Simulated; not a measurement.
The numbers below are computed, except where a source is named.
These are the eigenvalues of the occupied orbitals of an atom or ion with whole-number occupations (hartree). Code: a radial shooting solver on a logarithmic mesh with Libxc functionals. Model: scalar-relativistic Kohn-Sham, PBE, spin-polarised, spherical densities, finite nucleus; Fermi nuclear charge, rms radius of each element as measured or else 0.836 A^(1/3) + 0.57 fm.

1s down: -4374.065
1s up: -4374.065
2s up: -821.3643
2s down: -821.3637
2p up: -680.3234
2p down: -680.3228
3s up: -208.1720
3s down: -208.1581
3p up: -169.0997
3p down: -169.0853
3d up: -135.6381
3d down: -135.6267
4s up: -53.42065
4s down: -53.41136
4p up: -40.65378
4p down: -40.64608
4d up: -27.95952
4d down: -27.95105
4f up: -14.57814
4f down: -14.56464
5s up: -11.96872
5s down: -11.92213
5p up: -8.00635
5p down: -7.94420
5d up: -3.87221
5d down: -3.79365
6s up: -1.86341
6s down: -1.77509
6p up: -0.90872
6p down: -0.83455
5f up: -0.18779
7s up: -0.16710
7s down: -0.14193
6d up: -0.09759

Which element is it, and in what charge state? The configuration may be excited. Open shells, if any, are filled with parallel spins first.

Answer. Z = 93, neptunium, charge 0: Np in [Rn] 5f4 6d1 7s2. The list shows which subshells hold electrons but not how many an open one holds; the 1s level, -4374.1 hartree, gives Z - s = 93.5 by -(Z - s)^2/2, which with screening and relativity narrows Z to a few neighbours, and the depths of the outer levels then fix element, charge and occupations together.

The calculation behind this needed 0.36 s on one thread of Arm Neoverse V2. The host was shared with other jobs, which can slow a run.
